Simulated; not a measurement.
The numbers below are computed, except where a source is named.
Polarisability of the nobelium ion No2+, [Rn] 5f14, at imaginary frequency. Level of theory: scalar-relativistic Kohn-Sham, LB94 model potential, spin-polarised, spherical densities, finite nucleus; Fermi nuclear charge, rms radius 5.9 fm (estimated from 0.836 A^(1/3) + 0.57 fm) (a radial shooting solver on a logarithmic mesh with Libxc functionals). Response by self-consistent Sternheimer equations with the Hartree and adiabatic LDA kernel, the relativistic mass of each level held fixed and spin-orbit coupling left out.

w (hartree)  alpha1(iw) (bohr^3)  alpha2(iw) (bohr^5)
0.00266                    8.161                19.06
0.0143                     8.157                19.05
0.0360                     8.139                19.03
0.0697                     8.079                18.97
0.118                      7.937                18.81
0.186                      7.659                18.46
0.280                      7.204                17.82
0.413                      6.567                16.75
0.605                      5.761                15.14
0.892                      4.774                12.90
1.35                       3.609                10.01
2.12                       2.385                6.695
3.59                       1.305                3.570
6.94                      0.5254                1.346
17.5                      0.1197               0.2738

Static values: alpha1 = 8.161 bohr^3 (1.209 angstrom^3; uncoupled 19.57), alpha2 = 19.06 bohr^5, alpha3 = 198.3 bohr^7. C6 = 58.47, C8 = 757.8, triple-dipole C9 = 313.7 atomic units. One-pole (London) frequency 4 C6 / (3 alpha1^2) = 1.171 hartree, against 1.066 for minus the highest occupied eigenvalue.

The run behind this needed 2.3 s of wall time on one thread (processor not recorded).
